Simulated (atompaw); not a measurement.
**Building the PAW (atompaw) potential for Ni (Z = 28) (PBE, scalar-relativistic).**

The input file (atompaw 4.2.0.5):

```
Ni 28
GGA-PBE scalarrelativistic loggrid 1500 logderivrange -7 5 301
4 4 3 0 0 0
4 0 1.75
4 1 0
3 2 8
0 0 0
c
c
c
v
c
v
v
v
2
2.15 1.85 1.80 1.15
y
2.75
n
n
y
2.3
n
custom rrkj gramschmidtortho gaussian
bessel
2.15
2.15
0.90
2.15
1.80
1.80
PWSCFOUT
UPFDX 0.0125d0 UPFXMIN -7.d0 UPFZMESH 28.d0
END
```

Command:

```bash
atompaw < Ni.input > Ni.log
```

The program printed (summary file):

```
Completed calculations for Ni (AE)

 Exchange-correlation type: GGA, Perdew-Burke-Ernzerhof

 Radial integration grid is logarithmic
 r0 =   2.9784097E-04 h =   8.3395472E-03   n =      1500 rmax =   8.0000000E+01

 Scalar relativistic calculation

 AEatom converged in  31 iterations
   nz     =  28.00
   delta  =       1.711526788351E-17

 All Electron Orbital energies:
  n  l      occupancy      energy
  1  0      2.0000000E+00 -6.0374232E+02
  2  0      2.0000000E+00 -7.2316667E+01
  3  0      2.0000000E+00 -8.3184337E+00
  4  0      1.7500000E+00 -5.4563673E-01
  2  1      6.0000000E+00 -6.2236639E+01
  3  1      6.0000000E+00 -5.4029074E+00
  4  1      0.0000000E+00 -1.9630612E-01
  3  2      8.0000000E+00 -8.0734246E-01

 Total energy
   Total                    :    -3040.95447015611671

 ---
 Completed calculations for Ni (SC)

 Exchange-correlation type: GGA, Perdew-Burke-Ernzerhof

 Radial integration grid is logarithmic
 r0 =   2.9784097E-04 h =   8.3395472E-03   n =      1500 rmax =   8.0000000E+01

 Scalar relativistic calculation

 SCatom converged in   1 iterations
   nz     =  28.00
   delta  =       3.836051730842E-18

 Valence Electron Orbital energies:
  n  l      occupancy      energy
   4  0      1.7500000E+00 -5.4563673E-01
   3  1      6.0000000E+00 -5.4029074E+00
   4  1      0.0000000E+00 -1.9630612E-01
   3  2      8.0000000E+00 -8.0734246E-01

 Total energy
   Total                    :    -3040.95447015576246
   Valence                  :     -348.42710132986815

 PAW parameters:
       lmax =            2
         rc =    2.1616431554595654
        irc =         1067
   rc_shape =    1.8602939017216180
    rc_vloc =    1.8143219002796609
    rc_core =    1.1563666091394360
   Vloc: truncated form - Vps(r)=A.sin(qr)/r for r<rc
   Projector type: RRKJ pseudization + Gram-Schmidt ortho.
   Gaussian compensation charge shape with gausstol =   1.0000E-04

 Number of basis functions     6
 No.   n  nodes  l      Energy         Cp coeff         Occ
  1    4    3    0   -0.5456367E+00  0.1000000E+01  0.1750000E+01
  2  999    4    0    0.2750000E+01  0.9060859E-01  0.0000000E+00
  3    3    1    1   -0.5402907E+01  0.1000000E+01  0.6000000E+01
  4    4    2    1   -0.1963061E+00  0.8496122E+00  0.0000000E+00
  5    3    0    2   -0.8073425E+00  0.1000000E+01  0.8000000E+01
  6  999    1    2    0.2300000E+01  0.2195262E+00  0.0000000E+00

 Eigenvalues of overlap operator (in the basis of projectors):
    1        3.07645193E-03
    2        6.17341302E-01
    3        2.17200429E+00
    4        2.30695876E+00
    5        5.02213226E+01
    6        1.09623035E+02

 Orbital leakage outside PAW augmentation regions
   orb  is_core?  %out_of_sphere
   1 0    T           0.00
   2 0    T           0.00
   3 0    T           0.04
   4 0    F          66.97
   2 1    T           0.00
   3 1    F           0.18
   4 1    F          88.02
   3 2    F           5.03

 Summary of PAW energies
   Total valence energy     :   -348.42925107291194
   Smooth energy            :    129.97553698047136
   One center               :   -478.40478805338330
   Smooth kinetic           :     81.63376287762219
   Vloc energy              :     46.18826913796740
   Smooth exch-corr         :    -18.64151336806849
   One-center xc            :   -107.71890726791463
```

The run took about 3.6 s on one core of a shared server CPU.
